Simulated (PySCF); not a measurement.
C4HCoO4, charge +1, doublet, geometry from GFN2-xTB (such geometries of metal compounds can be far from the true shape) (the multiplicity is a formal guess); DF-M06L/def2-SVP in PySCF.

A correct input:

Here is a job for PySCF.
```python
from pyscf import gto, scf, dft

mol = gto.Mole()
mol.atom = '''
    Co    0.32135954   -0.03881246    0.09486624
    O     1.66602219   -0.15098768   -2.50905497
    C     1.13970211   -0.10801026   -1.52005356
    O     0.11003334    0.39932444    2.98700799
    C     0.17701032    0.23246837    1.88036585
    O    -1.31545884    2.33540521   -0.60625963
    C    -0.71729880    1.42496812   -0.34575408
    O    -1.51429134   -2.39720258   -0.18868248
    C    -0.88013862   -1.47825650   -0.10116030
    H     1.43719963   -0.87139706    0.49413680
'''
mol.basis = 'def2-svp'
mol.charge = 1
mol.spin = 1
mol.verbose = 4
mol.build()

mf = dft.UKS(mol)
mf.xc = 'm06l'
mf = mf.density_fit(auxbasis='def2-universal-jkfit')
mf.kernel()
mf.analyze()
```

It converges to -1835.84883 Eh.

Edit:
```diff
 mol.charge = 1
-mol.spin = 1
+mol.spin = 2
 mol.build()
```

What happens when this is run?

spin was given the multiplicity 2S+1, but PySCF reads 2S. The program stops before any SCF cycle: `RuntimeError: Electron number 83 and spin 2 are not consistent`.

Edit:
```diff
 mf = mf.density_fit(auxbasis='def2-universal-jkfit')
-mf.kernel()
-mf.analyze()
+mf.kernel
+print('E =', mf.e_tot)
```

What happens when this is run?

mf.kernel was named but not called. No SCF is run; the script ends without an error and prints an energy of 0.

Edit:
```diff
+C    -0.71729880    1.42496812   -0.34575408
```

What happens when this is run?

The line of atom 7 was pasted twice. The program stops before any SCF cycle: `RuntimeError: Ill geometry`.
